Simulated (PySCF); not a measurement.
C₆H₉NS.
Atom-mapped SMILES: `[CH3:1][C:2]#[C:3][CH2:4][N:5]([CH3:6])[CH:7]=[S:8]` (hydrogens: H9, H10, H11 on C1; H12, H13 on C4; H14, H15, H16 on C6; H17 on C7)

A GFN2-xTB structure was refined with PBE0-D3(BJ)/def2-SVP geometry optimisation, gas phase (PySCF). Its GFN2-xTB values:

```json
{"coordinate": "C1–C2", "GFN2-xTB": "1.445 Å"}
{"coordinate": "C1–H9", "GFN2-xTB": "1.089 Å"}
{"coordinate": "C2≡C3", "GFN2-xTB": "1.199 Å"}
{"coordinate": "C3–C4", "GFN2-xTB": "1.452 Å"}
{"coordinate": "C4–N5", "GFN2-xTB": "1.451 Å"}
{"coordinate": "C4–H12", "GFN2-xTB": "1.098 Å"}
{"coordinate": "N5–C6", "GFN2-xTB": "1.439 Å"}
{"coordinate": "N5–C7", "GFN2-xTB": "1.330 Å"}
{"coordinate": "C6–H14", "GFN2-xTB": "1.094 Å"}
{"coordinate": "C7=S8", "GFN2-xTB": "1.636 Å"}
{"coordinate": "C7–H17", "GFN2-xTB": "1.087 Å"}
{"coordinate": "C1–C2–C3", "GFN2-xTB": "178.6°"}
{"coordinate": "C2–C3–C4", "GFN2-xTB": "178.0°"}
{"coordinate": "C3–C4–N5", "GFN2-xTB": "111.6°"}
{"coordinate": "C4–N5–C6", "GFN2-xTB": "115.9°"}
{"coordinate": "C4–N5–C7", "GFN2-xTB": "121.4°"}
{"coordinate": "N5–C7–S8", "GFN2-xTB": "126.3°"}
{"coordinate": "C6–N5–C7", "GFN2-xTB": "122.6°"}
{"coordinate": "C3–C4–N5–C6", "GFN2-xTB": "63°"}
```

Problem. How do these coordinates change at the PBE0-D3(BJ)/def2-SVP level?

Solution. 
```csv
coordinate,PBE0-D3(BJ)/def2-SVP (Å or °),change
C7–H17,1.102,+0.015
C2≡C3,1.212,+0.013
N5–C7,1.343,+0.013
C1–H9,1.101,+0.012
C6–H14,1.103,+0.009
C1–C2,1.454,+0.009
C3–C4,1.460,+0.008
C4–H12,1.105,+0.007
C7=S8,1.642,+0.006
N5–C6,1.442,+0.003
C4–N5,1.452,+0.001
N5–C7–S8,128.3,+2.0
C2–C3–C4,179.6,+1.6
C3–C4–N5,113.1,+1.5
C4–N5–C6,116.9,+1.0
C6–N5–C7,121.9,-0.7
C1–C2–C3,179.2,+0.6
C4–N5–C7,121.2,-0.2
C3–C4–N5–C6,62,-1
```

The energy falls by 1.5 kcal/mol over 8 energy and gradient evaluations, the largest force component goes from 0.0200 to 3.3e-04 Eh/bohr, and the atoms move by 0.071 Å rms after alignment. The bond that changes most is C7–H17 (thiocarbonyl carbon to hydrogen on carbon), which lengthens by 0.015 Å. Bonds longer at the end by more than 0.005 Å: 14 of 16; shorter: 0. Rotational constants go from 2928, 828.6, 706.0 to 2932, 796.0, 678.5 MHz.

The run used 161 basis functions and 56 SCF cycles in all.

Whether it is a minimum is left open (no frequencies). One conformer, not necessarily the lowest.

Shape of the structure used: `[CH3:1][C:2]#[C:3][CH2:4][N:5]([CH3:6])[CH:7]=[S:8]`: C3–C4–N5–C6 62°, C4–N5–C7–S8 -1°.

Time and hardware: the PBE0-D3(BJ)/def2-SVP geometry optimisation behind this (17 atoms in its input) took 3.6 min of wall time on one thread (processor not recorded).
